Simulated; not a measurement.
Consider the substitution at a C–C bond: `CC[CH2][ZnH]` + `C=NC(=N)O` → `C=NC(=N)OC` + `C[CH2][ZnH]`.

Program: an electronic-structure code. Geometries: PBE0-D4/def2-TZVP. ΔE: electronic, gas phase. CCSD(T)/CBS is the MP2 limit (def2-TZVPP, def2-QZVPP) plus CCSD(T) − MP2 in def2-TZVPP, frozen cores. DFT in def2-TZVPP. B3LYP here is the variant with VWN-RPA as its local correlation; programs differ in this. Scalar relativity is left out up to krypton. One conformer a species, not always the lowest.

`CC[CH2][ZnH]`:

Cartesian coordinates in Å:
```
C 1.229 -0.712 0.232
C -0.193 -0.846 -0.285
C -0.830 0.496 -0.643
Zn -0.912 1.800 0.815
H 1.263 -0.131 1.161
H 1.682 -1.685 0.439
H 1.864 -0.197 -0.495
H -0.187 -1.504 -1.163
H -0.801 -1.363 0.466
H -0.272 0.959 -1.467
H -1.848 0.346 -1.022
H -0.996 2.837 1.961
```

`C=NC(=N)O`:

Cartesian coordinates in Å:
```
C -1.584 0.240 -0.111
N -0.640 -0.563 -0.365
C 0.667 -0.202 -0.003
N 1.673 -0.936 -0.205
O 0.803 1.000 0.587
H -1.443 1.207 0.376
H -2.594 -0.050 -0.396
H 1.374 -1.795 -0.656
H 1.745 1.100 0.772
```

`C=NC(=N)OC`:

Cartesian coordinates in Å:
```
C 1.719 1.089 0.988
N 1.002 0.126 1.385
C -0.019 -0.360 0.544
N -0.776 -1.318 0.872
O -0.132 0.265 -0.632
C -1.156 -0.214 -1.491
H 1.597 1.577 0.018
H 2.503 1.451 1.652
H -0.510 -1.635 1.799
H -1.104 0.401 -2.387
H -0.992 -1.265 -1.734
H -2.133 -0.117 -1.013
```

`C[CH2][ZnH]`:

```xyz
9

C    -0.240   -0.876   -0.689
C     0.058   -0.138    0.617
Zn    0.363    1.785    0.446
H    -1.137   -0.491   -1.181
H    -0.401   -1.947   -0.525
H     0.580   -0.784   -1.406
H     0.939   -0.574    1.101
H    -0.766   -0.284    1.325
H     0.605    3.307    0.311
```

```tsv
level	ΔE (kcal/mol)	difference from CCSD(T)/CBS
PBE-D4	10.8	-0.5
PBE0-D4	11.2	-0.1
ωB97X-V	10.2	-1.1
ωB97M-V	10.8	-0.5
r2SCAN	10.7	-0.6
PBE0	11.1	-0.2
B3LYP	9.4	-1.9
HF/def2-TZVPP	9.1	-2.2
MP2/def2-TZVPP	11.7	0.4
SCS-MP2/def2-TZVPP	10.7	-0.6
CCSD(T)/def2-TZVPP	10.9	-0.4
HF/def2-QZVPP	9.0	-2.3
MP2/def2-QZVPP	11.9	0.6
SCS-MP2/def2-QZVPP	10.9	-0.4
HF/CBS(def2)	9.0	-2.3
CCSD/CBS(def2)	11.3	0.0
CCSD(T)/CBS	11.3	0
```

Largest T1 diagnostic among the species: 0.015.

In def2-TZVPP, CCSD(T) changes the Hartree–Fock value by +1.8 kcal/mol (the triples alone add −0.0 kcal/mol) and MP2 by +2.6 kcal/mol.

Wall-clock times of runs on species here (9 to 12 atoms): PBE-D4/def2-TZVPP single point (4 runs), 1.8 to 3.1 s each; B97M-V/def2-TZVPP single point (3 runs), 6.5 to 11 s each; wB97X-V/def2-TZVPP single point (4 runs), 5.5 to 9.5 s each; MP2/def2-QZVPP single point (2 runs), 30 s each; PBE0-D4/def2-TZVP relaxation (4 runs), 11 to 38 s each; CCSD(T)/def2-TZVPP single point (2 runs), 2.3 to 3.8 min each. They ran on 2 to 4 threads of Arm Neoverse V1 or Arm Neoverse V2. The hosts were shared with other jobs. The program was a development build.
